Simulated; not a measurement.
Ac, 89 electrons, occupied as [Hg] 6p5 6d2 7s2 (not the ground configuration).

All-electron calculation, Dirac Kohn-Sham, LDA (Slater exchange, Perdew-Zunger correlation), spin-unpolarised, spherical densities, finite nucleus; open shells fill j = l - 1/2 first; Fermi nuclear charge, rms radius 5.6697 fm. Program: a radial shooting solver on a logarithmic mesh with Libxc functionals.

Energy parts (eV):
part                       energy
total                  -700958.75
kinetic                 842890.43
electron-nucleus      -1795333.49
Hartree                 263376.03
exchange-correlation    -11891.72

Orbitals (lengths in bohr, moments of r in powers of bohr; <r^-3> diverges for s and p1/2; r(90%) holds 90 % of the orbital's charge):
| orbital | occ. | eigenvalue (eV) | r(90%) | <r^2> | <r^-3> | <r^4> |
|---|---|---|---|---|---|---|
| 1s1/2 | 2 | -106679.9 | 0.0265 | 0.0002878 | - | 2.342e-07 |
| 2s1/2 | 2 | -19678.60 | 0.0939 | 0.004262 | - | 0.00003230 |
| 2p1/2 | 2 | -18976.21 | 0.0815 | 0.002953 | - | 0.00001861 |
| 2p3/2 | 4 | -15730.10 | 0.0945 | 0.004122 | 31310 | 0.00003337 |
| 3s1/2 | 2 | -4907.740 | 0.228 | 0.02756 | - | 0.001153 |
| 3p1/2 | 2 | -4584.305 | 0.220 | 0.02481 | - | 0.0009816 |
| 3p3/2 | 4 | -3843.264 | 0.245 | 0.03099 | 7652 | 0.001504 |
| 3d3/2 | 4 | -3316.642 | 0.219 | 0.02336 | 1357 | 0.0009608 |
| 3d5/2 | 6 | -3163.602 | 0.226 | 0.02501 | 1064 | 0.001088 |
| 4s1/2 | 2 | -1219.907 | 0.484 | 0.1290 | - | 0.02392 |
| 4p1/2 | 2 | -1075.066 | 0.488 | 0.1291 | - | 0.02454 |
| 4p3/2 | 4 | -884.9731 | 0.539 | 0.1578 | 1978 | 0.03643 |
| 4d3/2 | 4 | -650.2188 | 0.551 | 0.1589 | 326.5 | 0.03917 |
| 4d5/2 | 6 | -614.9601 | 0.566 | 0.1682 | 249.3 | 0.04380 |
| 4f5/2 | 6 | -306.9957 | 0.587 | 0.1666 | 59.86 | 0.05059 |
| 4f7/2 | 8 | -298.1137 | 0.595 | 0.1714 | 56.24 | 0.05347 |
| 5s1/2 | 2 | -263.6430 | 1.01 | 0.5713 | - | 0.4600 |
| 5p1/2 | 2 | -208.8552 | 1.07 | 0.6274 | - | 0.5656 |
| 5p3/2 | 4 | -165.8986 | 1.18 | 0.7698 | 444.8 | 0.8524 |
| 5d3/2 | 4 | -85.6990 | 1.38 | 1.014 | 58.63 | 1.570 |
| 5d5/2 | 6 | -79.4801 | 1.42 | 1.078 | 44.13 | 1.780 |
| 6s1/2 | 2 | -42.2810 | 2.26 | 2.829 | - | 11.49 |
| 6p1/2 | 2 | -26.8485 | 2.57 | 3.595 | - | 19.20 |
| 6p3/2 | 3 | -19.8417 | 2.92 | 4.603 | 70.36 | 31.82 |
| 7s1/2 | 2 | -4.3919 | 6.07 | 19.65 | - | 586.0 |
| 6d3/2 | 2 | -3.2484 | 4.99 | 12.19 | 4.386 | 272.2 |
| 6d5/2 | 0 | -2.7987 | 5.28 | 13.57 | 3.124 | 340.7 |
| 7p1/2 | 0 | -1.7813 | 7.98 | 33.09 | - | 1754 |
| 7p3/2 | 0 | -1.1927 | 9.19 | 43.84 | 5.807 | 3115 |

The highest occupied level is 6d3/2 at -3.248 eV. Summed over all electrons, <r^2> = 112.0 bohr^2, which gives a Langevin (diamagnetic) susceptibility term of -88.7 x 10^-6 cm^3/mol. The electron density at the nucleus is 4.825e+06 e/bohr^3. The density falls to 0.001 e/bohr^3 at r = 5.55 bohr.

Run time: the calculation behind this took 0.21 s on one thread (processor not recorded).
